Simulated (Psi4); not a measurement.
C2H9InN, charge +1, triplet, geometry from GFN2-xTB of the parent state (such geometries of metal compounds can be far from the true shape) (the spin is typed, not shown lowest) (all electrons, no relativity); Psi4 with B3LYP/STO-3G.

Here is a job for Psi4.
```
memory 2 GB

molecule {
1 3
In    0.01029216    0.25808808    0.06989038
C     1.73797640    0.84692082   -1.26039157
H     2.61736320    0.31016744   -0.90906612
H     1.88244548    1.92293075   -1.18576466
H     1.47689291    0.55587623   -2.27634374
C    -1.69717134    0.22996896    1.54824413
H    -2.56637048   -0.17166069    1.03031352
H    -1.87885657    1.24785044    1.88771495
H    -1.40043788   -0.41034404    2.37695452
N    -0.08325956   -2.14434856   -0.57701847
H    -0.74633417   -2.31444460   -1.33208764
H    -0.36877472   -2.74357612    0.19645205
H     0.81774317   -2.49401433   -0.90078781
}

set {
  basis sto-3g
  reference uks
  scf_type pk
}

energy('b3lyp')
print_variables()
```

It wrote (shortened):

```
   => Loading Basis Set <=

    Name: STO-3G
    Role: ORBITAL
    Keyword: BASIS

         ---------------------------------------------------------
                                   SCF
               by Justin Turney, Rob Parrish, Andy Simmonett
                          and Daniel G. A. Smith
                              UKS Reference
         ---------------------------------------------------------

  ==> Geometry <==

    Molecular point group: c1
    Full point group: C1

    Geometry (in Angstrom), charge = 1, multiplicity = 3:

       Center              X                  Y                   Z               Mass
    ------------   -----------------  -----------------  -----------------  -----------------
         IN           0.008200821947     0.206097786155     0.055792405435   114.903878776000
         C            1.735885061947     0.794930526155    -1.274489544565    12.000000000000
         H            2.615271861947     0.258177146155    -0.923164094565     1.007825032230
         H            1.880354141947     1.870940456155    -1.199862634565     1.007825032230
         H            1.474801571947     0.503885936155    -2.290441714565     1.007825032230
         C           -1.699262678053     0.177978666155     1.534146155435    12.000000000000
         H           -2.568461818053    -0.223650983845     1.016215545435     1.007825032230
         H           -1.880947908053     1.195860146155     1.873616975435     1.007825032230
         H           -1.402529218053    -0.462334333845     2.362856545435     1.007825032230
         N           -0.085350898053    -2.196338853845    -0.591116444565    14.003074004430
         H           -0.748425508053    -2.366434893845    -1.346185614565     1.007825032230
         H           -0.370866058053    -2.795566413845     0.182354075435     1.007825032230
         H            0.815651831947    -2.546004623845    -0.914885784565     1.007825032230

  Running in c1 symmetry.

  Rotational constants: A =      0.14672  B =      0.10135  C =      0.06197 [cm^-1]
  Rotational constants: A =   4398.42886  B =   3038.41508  C =   1857.74644 [MHz]
  Nuclear repulsion =  357.571192528778226

  Charge       = 1
  Multiplicity = 3
  Electrons    = 76
  Nalpha       = 39
  Nbeta        = 37

  ==> Algorithm <==

  SCF Algorithm Type is PK.
  DIIS enabled.
  MOM disabled.
  Fractional occupation disabled.
  Guess Type is SAD.
  Energy threshold   = 1.00e-06
  Density threshold  = 1.00e-06
[...]
      Ntotal   =   75.9999609679 ; deviation = -3.903e-05

   @Spin Contamination Metric:   5.811620357E-03
   @S^2 Expected:                2.000000000E+00
   @S^2 Observed:                2.005811620E+00
   @S   Expected:                1.000000000E+00
   @S   Observed:                1.000000000E+00

    Orbital Energies [Eh]
    ---------------------

    Alpha Occupied:

[...]
    Alpha Virtual:

[...]
    Beta Occupied:

[...]
      37A     -0.375170

    Beta Virtual:

[...]
    Final Occupation by Irrep:
              A
    DOCC [    37 ]
    SOCC [     2 ]
    NA   [    39 ]
    NB   [    37 ]

  @UKS Final Energy: -5819.23783539286160

   => Energetics <=

    Nuclear Repulsion Energy =            357.5711925287782265
    One-Electron Energy =               -8746.0174404957833758
    Two-Electron Energy =                2711.6188885978108374
    DFT Exchange-Correlation Energy =    -142.4104760236672576
    Empirical Dispersion Energy =           0.0000000000000000
    VV10 Nonlocal Energy =                  0.0000000000000000
    Total Energy =                      -5819.2378353928615979

  UHF NO Occupations:
  HONO-2 :   37  A 1.9976267
  HONO-1 :   38  A 1.0000000
  HONO-0 :   39  A 1.0000000
  LUNO+0 :   40  A 0.0023733
  LUNO+1 :   41  A 0.0002103
  LUNO+2 :   42  A 0.0001290
  LUNO+3 :   43  A 0.0000605

Computation Completed

Properties will be evaluated at   0.000000,   0.000000,   0.000000 [a0]

Properties computed using the SCF density matrix

 Multipole Moments:

 ------------------------------------------------------------------------------------
     Multipole            Electronic (a.u.)      Nuclear  (a.u.)        Total (a.u.)
 ------------------------------------------------------------------------------------

 L = 1.  Multiply by 2.5417464519 to convert [e a0] to [Debye]
 Dipole X            :          0.2411761           -0.3043079           -0.0631318
 Dipole Y            :          6.0228451           -7.5650515           -1.5422064
 Dipole Z            :          1.6263443           -2.0513814           -0.4250371
 Magnitude           :                                                    1.6009506

 ------------------------------------------------------------------------------------

  Variable Map:
  ----------------------------------------------------------------------------
[...]
  Array Variable Map:
  ----------------------------------------------------------------------------
[...]
[...]
```
